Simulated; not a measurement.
# Ligand exchange: B(CH3)2Cl + C4H10O → BH(CH3)2 + C4H9ClO

Species: B(CH3)2Cl, singlet; C4H10O (diethyl ether) `CCOCC`, singlet; BH(CH3)2, singlet; C4H9ClO (2-chloroethyl ethyl ether) `CCOCCCl`, singlet. The partners trade Cl for H: B–Cl and C–H bonds give way to B–H and C–Cl.

Shapes, held fixed at every level: PBE0-D4/def2-TZVP. Flexible molecules stand in one conformer, not always the lowest. Programs: an electronic-structure code. The zero-point and thermal change to 298 K, harmonic and unscaled (PBE0-D4/def2-TZVP), is -4.9 kJ/mol.

```csv
level,kind,ΔH(298 K) (kJ/mol),less CCSD(T)/CBS estimate
HF/def2-TZVPP,Hartree–Fock,+156.7,-4.3
B3LYP-D4/def2-TZVPP,global hybrid,+160.4,-0.6
BHLYP-D4/def2-TZVPP,global hybrid,+161.8,+0.8
wB97X-V/def2-TZVPP,range-separated hybrid,+159.4,-1.6
MP2/def2-SVP,perturbation theory,+180.9,+19.9
MP2/def2-TZVPP,perturbation theory,+167.4,+6.4
CCSD/def2-TZVPP,coupled cluster or CI,+161.9,+0.9
CCSD(T)/CBS estimate,coupled cluster or CI,+161.0,0.0
```

The highest level, CCSD(T)/CBS estimate, gives ΔH(298 K) = +161.0 kJ/mol; the levels span +156.7 to +180.9. The column of differences is taken from that level and isn't an error. No measured value is set beside it here. The CBS estimate extrapolates MP2 from def2-TZVPP and def2-QZVPP and adds CCSD(T) − MP2 in the triple-zeta set, cores frozen.

Time and hardware: 24 of the runs behind this (inputs of 10 to 15 atoms) took 1.7 s to 2.9 min of wall time each (median 3.8 s), on 2 to 4 threads of various AMD EPYC, Arm Neoverse and Intel Xeon processors (where recorded), plus one NVIDIA H100 GPU for 6 of the runs. Some hosts and some GPUs were shared with other jobs. The program was a development build.
